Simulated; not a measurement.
Reactions of CH10BNSi2, SMILES `CB(N)[SiH2][SiH3]`.

Program: an electronic-structure code. Geometries: PBE0-D4/def2-TZVP. ΔE: electronic, gas phase. CBS: MP2 limit from def2 TZ/QZ plus the TZ coupled-cluster correction, frozen cores. This one scheme is used for every species. For Ge outer-core shells are correlated without core-valence functions, which leaves a few kJ/mol of doubt a bond. Scalar relativity is left out up to krypton. Each species was taken in one conformer, which may not be the lowest.

| reaction | MP2/CBS(def2) (eV) |
| --- | --- |
| `CB(N)[SiH2][SiH3]` + `O[SiH2]S` → `[SiH3][SiH2]O[SiH2]S` + `CBN` | -1.16 |
| `CB(N)[SiH2][SiH3]` + CH₃OH → `COB(C)N` + disilane | -1.32 |
| `CB(N)[SiH2][SiH3]` + `BO[SiH2]S` → `BO[SiH2]S[SiH3]` + `CB(N)[SiH3]` | -0.66 |
| `CB(N)[SiH2][SiH3]` + `C[NH][GeH3]` → `C[N](C)[GeH3]` + `NB[SiH2][SiH3]` | 0.75 |
| `CB(N)[SiH2][SiH3]` + `O[SiH](F)F` → `F[SiH](F)O[SiH3]` + `CB(N)[SiH3]` | -1.04 |
| `CB(N)[SiH2][SiH3]` + H₂O → `CB(N)O` + disilane | -1.26 |

Task: Give the CCSD(T)/CBS values in the same order. (Estimate.)

Result: The calculation gave: -1.11, -1.30, -0.57, 0.73, -0.99, -1.25 eV.

Largest T1 diagnostic: 0.014, for `NB[SiH2][SiH3]`.

Wall times of runs on species here: PBE0-D4/def2-TZVP vibrational analysis (12 runs), 0.8 s to 3.9 min each. They ran on 2 to 4 threads of various AMD EPYC, Arm Neoverse and Intel Xeon processors (where recorded). Some shared hosts; development build.
